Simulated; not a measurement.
A geometry optimisation was started from the structure below. [HfCl4]+, multiplicity 4.

```xyz
5

Hf     0.0082    -0.0028    -0.0099
Cl     1.7756    -0.5703    -1.2374
Cl     0.6339     0.4806     2.1280
Cl    -0.9541     1.7999    -0.9187
Cl    -1.4636    -1.7074     0.0380
```
Charge +1, spin multiplicity 4.

Calculation: PBE0/def2-TZVP with def2 ECPs, unrestricted.

After 17 energy evaluations the energy has fallen by 254.5 kJ/mol and the intended bonds are there, in a shape that is four-coordinate with largest angles of 164° and 164°, with two short Cl···Cl contacts of 2.67 Å each. The end point (C2v): very flat minimum (lowest mode 19 cm⁻¹; its symmetry is not resolved).

Final geometry:
```xyz
5

Hf    -0.0708    -0.1057     0.1829
Cl     0.6429    -0.9525    -1.9833
Cl    -0.6402     1.3187     2.0602
Cl     0.2377     2.2622    -0.2834
Cl    -0.1695    -2.5227     0.0236
```

At this level the state lies 365.0 kJ/mol above the end found at multiplicity 2. At the end point <S²> = 3.76. Spin–orbit coupling is left out, which matters for heavy atoms. Bonds are judged by distance (1.2 times the sum of covalent radii, 1.32 for bridging hydrogen, 1.5 where pieces are held stiffly; atoms across a flat four-ring of two O, N, S or halogen bridges, and doubly bridged s-block atoms, are not joined).
